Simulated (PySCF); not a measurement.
Input of a response calculation (the driver script's job line, then coordinates in Å):

```
{"job": {"kind": "uv", "xc": "PBE0", "basis": "def2-SVPD", "nstates": 6, "ntriplets": 2}, "charge": 0, "multiplicity": 1}
C     -2.965061     1.204272     0.726189
O     -1.795826     0.468269     0.893209
Si    -0.954385    -0.264139    -0.264349
O      0.198697    -0.937198     0.647085
C      1.244341    -1.686897     0.173122
O      2.426571    -0.996282     0.105316
Si     2.757976     0.522253    -0.372675
H     -3.260019     1.598691     1.698672
H     -2.809289     2.033280     0.032456
H     -3.766425     0.574375     0.333442
H     -0.441060     0.681931    -1.259769
H     -1.725895    -1.303798    -0.958029
H      1.006196    -2.093240    -0.824098
H      1.398992    -2.525408     0.868189
H      2.395256     0.722304    -1.781660
H      4.197684     0.477665    -0.165254
H      2.085250     1.535951     0.437168
```

Output:

```
coarse grid: 14880 points
cycle   1  E = -885.6590701932  dE =  9.444e-01  |g| = 1.002e+00  |ddm| = 5.506e+00
cycle   2  E = -885.3396729495  dE =  3.194e-01  |g| = 1.625e+00  |ddm| = 3.046e+00
cycle   3  E = -885.8439715491  dE = -5.043e-01  |g| = 8.277e-02  |ddm| = 1.920e+00
cycle   4  E = -885.8449912738  dE = -1.020e-03  |g| = 5.031e-02  |ddm| = 1.588e-01
cycle   5  E = -885.8454532816  dE = -4.620e-04  |g| = 1.118e-02  |ddm| = 5.824e-02
cycle   6  E = -885.8454745142  dE = -2.123e-05  |g| = 3.511e-03  |ddm| = 1.560e-02
cycle   7  E = -885.8454772837  dE = -2.770e-06  |g| = 3.994e-04  |ddm| = 4.314e-03
final grid: 133616 points
cycle   8  E = -885.9756288975  dE = -2.051e-05  |g| = 1.168e-02  |ddm| = 1.003e-01
cycle   9  E = -885.9756018453  dE =  2.705e-05  |g| = 1.690e-02  |ddm| = 2.859e-02
cycle  10  E = -885.9756536808  dE = -5.184e-05  |g| = 1.099e-03  |ddm| = 1.797e-02
cycle  11  E = -885.9756539735  dE = -2.927e-07  |g| = 1.514e-04  |ddm| = 1.405e-03
cycle  12  E = -885.9756539777  dE = -4.186e-09  |g| = 6.901e-05  |ddm| = 2.989e-04
cycle  13  E = -885.9756539785  dE = -7.935e-10  |g| = 2.842e-05  |ddm| = 9.986e-05
converged SCF energy = -885.9756539785

Static polarisability (au): isotropic 85.981, principal 75.518 83.307 99.119

Singlet excitations
state   eV       nm        f      main configurations
  1   6.7836    182.8   0.00728   H->L 0.88
  2   6.8931    179.9   0.00093   H-1->L 0.88
  3   7.4224    167.0   0.00139   H-2->L 0.71, H-1->L+1 0.09
  4   7.4684    166.0   0.00992   H->L+1 0.57, H->L+2 0.15, H-2->L 0.12
  5   7.6676    161.7   0.02691   H-1->L+1 0.50, H-1->L+3 0.24, H-2->L 0.09
  6   7.7732    159.5   0.01581   H->L+2 0.59, H->L+1 0.18

Triplet excitations (Tamm-Dancoff, eV): 6.5275 6.5896
```

Theory: TDDFT PBE0/def2-SVPD, vertical, gas phase, core orbitals frozen in the response (PySCF). One conformer (not necessarily the lowest) at the GFN2-xTB geometry, without solvent, vibrations or thermal averaging.

(1) Give the mean polarisability in Å³.

(2) Give the energy of state 5 in hartree, cm⁻¹ and kJ/mol.

(3) What is the gap between the lowest singlet and the lowest triplet?

(4) Which orbital energies lie behind H and L?

(5) What is the polarisability anisotropy, √(½[(α1 − α2)² + (α2 − α3)² + (α3 − α1)²])?

(6) Write the structure that the coordinates describe.

Results:

(1) 85.98 au × 0.148185 = 12.74 Å³.

(2) 0.28178 hartree, 61843 cm⁻¹, 739.8 kJ/mol.

(3) 6.7836 − 6.5275 = 0.2561 eV (full response against Tamm–Dancoff).

(4) HOMO -8.11 eV and LUMO -0.06 eV, a gap of 8.04 eV; state 1 differs from that by -1.26 eV.

(5) 20.83 au.

(6) `CO[SiH2]OCO[SiH3]` (C2H10O3Si2), point group C1.

The SCF starts on a coarse grid; the energy jumps when the final grid takes over, and dE counts afresh there. H and L stand for HOMO and LUMO.

Hardware: one thread, Arm Neoverse V1 (aarch64), no GPU (shared host). Cost: 39 s wall, 1.0 GiB resident at most.

Conformer computed: `[CH3:1][O:2][SiH2:3][O:4][CH2:5][O:6][SiH3:7]`: C1–O2–Si3–O4 -178°, O2–Si3–O4–C5 -179°, Si3–O4–C5–O6 101°, O4–C5–O6–Si7 -42°.
